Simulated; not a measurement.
One change: `CO[SiH2][GeH3]` becomes `CO[SiH2]S`.

PBE0-D4/def2-TZVP geometries, multiplicity 1. Each molecule was computed in one conformer, which needn't be the lowest.

Scalar relativity is left out up to krypton.

| property | `CO[SiH2][GeH3]` |
| --- | --- |
| HOMO–LUMO gap (PBE0/def2-TZVPP) / eV | 7.46 |
| HOMO–LUMO gap (B3LYP/def2-TZVPP) / eV | 7.08 |
| HOMO energy (PBE0/def2-TZVPP) / eV | -7.62 |
| size of the dipole moment (ωB97M-V/def2-TZVPP) / D | 1.06 |
| HOMO–LUMO gap (PBE/def2-TZVPP) / eV | 5.35 |
| ideal-gas entropy at 298 K and 1 bar (rigid rotor, harmonic PBE0-D4/def2-TZVP) / J/(mol·K) | 376 |

(1) Give the same properties after the change, and the shifts. (An estimate is asked.)

Results:

(1) Computed: 
| property | `CO[SiH2]S` | shift |
| --- | --- | --- |
| HOMO–LUMO gap (PBE0/def2-TZVPP) / eV | 8.04 | 0.58 |
| HOMO–LUMO gap (B3LYP/def2-TZVPP) / eV | 7.48 | 0.40 |
| HOMO energy (PBE0/def2-TZVPP) / eV | -7.64 | -0.02 |
| size of the dipole moment (ωB97M-V/def2-TZVPP) / D | 1.93 | 0.87 |
| HOMO–LUMO gap (PBE/def2-TZVPP) / eV | 5.89 | 0.54 |
| ideal-gas entropy at 298 K and 1 bar (rigid rotor, harmonic PBE0-D4/def2-TZVP) / J/(mol·K) | 346 | -30 |

The zero-point energy changes by -35.5 kJ/mol with -6 modes. Dipoles are sizes alone; their direction can turn. Modes under 60 cm⁻¹, often nearly free rotors, make the harmonic entropy too high.

B3LYP here is the variant with VWN-RPA as its local correlation; programs differ in this.

Positive LUMOs are unbound, so they and the gaps depend on the basis.

Wall times of runs on species here (10 to 12 atoms): PBE0-D4/def2-TZVPP single point (2 runs), 3.6 to 3.7 s each on 2 to 4 threads; PBE0-D4/def2-TZVP vibrational analysis (2 runs), 42 s to 2.8 min each on 2 to 4 threads, plus one NVIDIA H100 GPU for one of the runs. They ran on AMD EPYC 7R13 or Arm Neoverse V1. The hosts and some GPUs were shared, so the times are rough. The program was a development build.
